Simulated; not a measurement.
`CNC(=N)[SiH3]` → `CN(C)[Si]N`  (isomerisation)

Isolated molecules relaxed with PBE0-D4/def2-TZVP; ΔE leaves out vibrations. CCSD(T)/CBS is the MP2 limit (def2-TZVPP, def2-QZVPP) plus CCSD(T) − MP2 in def2-TZVPP, frozen cores. Functionals use def2-TZVPP. HSE06 is defined as in plane-wave codes. One conformer a species, not always the lowest.

CCSD(T)/CBS gives -123.2 kJ/mol.

Problem. Another level gave -112.6 kJ/mol. Which?
A. CCSD/def2-TZVPP
B. revPBE-D4/def2-TZVPP
C. HSE06/def2-TZVPP
D. RPA@PBE/def2-TZVPP

Solution. C. HSE06 -112.6, CCSD/def2-TZVPP -125.1, revPBE-D4 -105.9, RPA@PBE/def2-TZVPP -117.4 kJ/mol.

Largest T1 diagnostic among the species: 0.014.

From r2SCAN to r2SCAN0 (25 % exact exchange), in def2-TZVPP and without D4, ΔE moves by −8.2 kJ/mol. The D4 term adds −3.9 kJ/mol with B3LYP and −2.0 kJ/mol with PBE0; it sums over pairs of atoms, weighted by their polarisabilities, and B3LYP, whose exchange is more repulsive, gets the larger term. At CCSD(T), def2-SVP lies +19.5 kJ/mol from the extrapolated value and def2-TZVPP +1.1 kJ/mol.

CCSD(T)/CBS has its own doubt, a few kJ/mol and more with outer-core shells, so smaller differences from it don't rank the levels.

B3LYP here is the variant with VWN-RPA as its local correlation; programs differ in this.

Wall-clock times of runs on species here (13 atoms): revPBE-D4/def2-TZVPP single point (2 runs), 2.2 to 2.6 s each; CCSD(T)/def2-TZVPP single point (2 runs), 3.5 to 4.5 min each. They ran on 4 threads of Arm Neoverse V1 or Arm Neoverse V2. The hosts were shared, so the times are rough. The program was a development build.
